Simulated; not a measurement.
The numbers below are computed, except where a source is named.
Q: Species: Cm. Configuration: [Rn] 5f7 6d1 7p2 (not the ground configuration). Level of theory: scalar-relativistic Kohn-Sham, BLYP, spin-polarised, spherical densities, point nucleus; open shells are filled with parallel spins first (spin-orbit coupling, left out, can overturn this in heavy ions) (a radial shooting solver on a logarithmic mesh with Libxc functionals). Some entries of the table are withheld. Estimate them.

orbital,occ.,eigenvalue (Ry),<1/r> (bohr^-1)
1s up,1,-9481.196,133.4
1s down,1,-9481.196,133.4
2s up,1,-1802.493,31.43
2s down,1,-1802.490,31.43
2p up,3,-1472.086,25.51
2p down,3,-1472.083,25.51
3s up,1,-461.6241,11.53
3s down,1,-461.5629,11.53
3p up,3,-370.9310,9.879
3p down,3,-370.8664,9.880
3d up,5,-297.8516,9.118
3d down,5,-297.8005,9.119
4s up,1,-120.8464,5.041
4s down,1,-120.8055,5.040
4p up,3,-91.30142,4.376
4p down,3,-91.26728,4.375
4d up,5,-63.51824,3.952
4d down,5,-63.48031,3.951
4f up,7,-34.72533,3.613
4f down,7,-34.66561,3.613
5s up,1,-27.74534,2.303
5s down,1,-27.54996,2.312
5p up,3,-18.44279,1.971
5p down,3,-18.19098,1.979
5d up,5,-9.17123,1.648
5d down,5,-8.87244,1.655
6s up,1,(1),0.9900
6s down,1,(2),0.9789
6p up,3,-2.16778,0.7766
6p down,3,-1.95231,0.7592
5f up,7,-0.78419,1.099
5f down,0,-0.48927,1.075
6d up,1,(3),0.4535
7p up,2,-0.17817,0.2392

A: 
(1) 6s up eigenvalue (Ry): -4.40744
(2) 6s down eigenvalue (Ry): -4.12505
(3) 6d up eigenvalue (Ry): -0.33115

The run behind this took 0.5 s on one thread (processor not recorded).
